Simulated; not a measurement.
Lr I, configuration [Rn] 5f14 7s2 7p1.

Calculated with a radial shooting solver on a logarithmic mesh with Libxc functionals: Dirac Kohn-Sham, BLYP, spin-unpolarised, spherical densities, point nucleus; open shells are shared between the two j in proportion to 2j + 1; speed of light set to 411.108 atomic units (3 times the physical value, a model run).

Energy parts (hartree):
total: -33907.1262
kinetic: 34609.1148
electron-nucleus: -81107.0793
Hartree: 13122.0188
exchange-correlation: -531.1805

Orbitals (lengths in bohr, moments of r in powers of bohr; r(90%) holds 90 % of the orbital's charge):
[
 {"orbital": "1s1/2", "occ.": "2", "eigenvalue (hartree)": "-4745.947", "<r^2>": "0.0002769", "r(90%)": "0.0256"},
 {"orbital": "2s1/2", "occ.": "2", "eigenvalue (hartree)": "-849.3572", "<r^2>": "0.004193", "r(90%)": "0.0917"},
 {"orbital": "2p1/2", "occ.": "2", "eigenvalue (hartree)": "-824.6880", "<r^2>": "0.003048", "r(90%)": "0.0811"},
 {"orbital": "2p3/2", "occ.": "4", "eigenvalue (hartree)": "-806.0111", "<r^2>": "0.003173", "r(90%)": "0.0826"},
 {"orbital": "3s1/2", "occ.": "2", "eigenvalue (hartree)": "-221.9641", "<r^2>": "0.02503", "r(90%)": "0.216"},
 {"orbital": "3p1/2", "occ.": "2", "eigenvalue (hartree)": "-209.6803", "<r^2>": "0.02266", "r(90%)": "0.208"},
 {"orbital": "3p3/2", "occ.": "4", "eigenvalue (hartree)": "-205.3441", "<r^2>": "0.02327", "r(90%)": "0.211"},
 {"orbital": "3d3/2", "occ.": "4", "eigenvalue (hartree)": "-182.7698", "<r^2>": "0.01739", "r(90%)": "0.188"},
 {"orbital": "3d5/2", "occ.": "6", "eigenvalue (hartree)": "-181.5791", "<r^2>": "0.01757", "r(90%)": "0.189"},
 {"orbital": "4s1/2", "occ.": "2", "eigenvalue (hartree)": "-59.26362", "<r^2>": "0.1086", "r(90%)": "0.441"},
 {"orbital": "4p1/2", "occ.": "2", "eigenvalue (hartree)": "-53.37534", "<r^2>": "0.1076", "r(90%)": "0.443"},
 {"orbital": "4p3/2", "occ.": "4", "eigenvalue (hartree)": "-52.19222", "<r^2>": "0.1101", "r(90%)": "0.448"},
 {"orbital": "4d3/2", "occ.": "4", "eigenvalue (hartree)": "-41.32968", "<r^2>": "0.1062", "r(90%)": "0.447"},
 {"orbital": "4d5/2", "occ.": "6", "eigenvalue (hartree)": "-41.02829", "<r^2>": "0.1071", "r(90%)": "0.449"},
 {"orbital": "4f5/2", "occ.": "6", "eigenvalue (hartree)": "-25.89222", "<r^2>": "0.09442", "r(90%)": "0.436"},
 {"orbital": "4f7/2", "occ.": "8", "eigenvalue (hartree)": "-25.79760", "<r^2>": "0.09478", "r(90%)": "0.436"},
 {"orbital": "5s1/2", "occ.": "2", "eigenvalue (hartree)": "-13.15397", "<r^2>": "0.4336", "r(90%)": "0.876"},
 {"orbital": "5p1/2", "occ.": "2", "eigenvalue (hartree)": "-10.70587", "<r^2>": "0.4637", "r(90%)": "0.912"},
 {"orbital": "5p3/2", "occ.": "4", "eigenvalue (hartree)": "-10.39655", "<r^2>": "0.4749", "r(90%)": "0.923"},
 {"orbital": "5d3/2", "occ.": "4", "eigenvalue (hartree)": "-6.10180", "<r^2>": "0.5631", "r(90%)": "1.02"},
 {"orbital": "5d5/2", "occ.": "6", "eigenvalue (hartree)": "-6.03442", "<r^2>": "0.5679", "r(90%)": "1.02"},
 {"orbital": "6s1/2", "occ.": "2", "eigenvalue (hartree)": "-1.82014", "<r^2>": "2.231", "r(90%)": "2.01"},
 {"orbital": "6p1/2", "occ.": "2", "eigenvalue (hartree)": "-1.13905", "<r^2>": "2.834", "r(90%)": "2.30"},
 {"orbital": "6p3/2", "occ.": "4", "eigenvalue (hartree)": "-1.09462", "<r^2>": "2.928", "r(90%)": "2.34"},
 {"orbital": "5f5/2", "occ.": "6", "eigenvalue (hartree)": "-0.91010", "<r^2>": "1.028", "r(90%)": "1.45"},
 {"orbital": "5f7/2", "occ.": "8", "eigenvalue (hartree)": "-0.89765", "<r^2>": "1.035", "r(90%)": "1.45"},
 {"orbital": "6d3/2", "occ.": "0", "eigenvalue (hartree)": "-0.19334", "<r^2>": "7.455", "r(90%)": "3.92"},
 {"orbital": "6d5/2", "occ.": "0", "eigenvalue (hartree)": "-0.18929", "<r^2>": "7.582", "r(90%)": "3.96"},
 {"orbital": "7s1/2", "occ.": "2", "eigenvalue (hartree)": "-0.18255", "<r^2>": "17.32", "r(90%)": "5.72"},
 {"orbital": "7p1/2", "occ.": "0.333333", "eigenvalue (hartree)": "-0.07773", "<r^2>": "29.79", "r(90%)": "7.62"},
 {"orbital": "7p3/2", "occ.": "0.666667", "eigenvalue (hartree)": "-0.07451", "<r^2>": "30.89", "r(90%)": "7.76"}
]

The highest occupied level is 7p3/2 at -2.028 eV. The configuration is held as typed, so some empty levels lie below it. The density falls to 0.001 e/bohr^3 at r = 5.60 bohr.

Run time: the calculation behind this needed 0.23 s of wall time on one thread (processor not recorded).
